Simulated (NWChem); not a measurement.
```
            SMILES  formula  geometry optimised at
-  ---------------  -------  ---------------------
A       [GeH3][OH]    GeH4O          PBE0/def2-SVP
B       [OH][ZrH3]    ZrH4O          PBE0/def2-SVP
C  [PH2][AlH][PH2]   AlP2H5          PBE0/def2-SVP
D       [OH][TiH3]    TiH4O          PBE0/def2-SVP
```

### Question
Rank by static isotropic polarisability, lowest first, as NWChem gives it at PBE/def2-SVPD; def2 core potentials past Kr. Flexible species stand in one conformer each, which need not be the lowest.

### Answer
A (38.9 bohr³), D (50.5 bohr³), B (57.4 bohr³), C (93.0 bohr³)
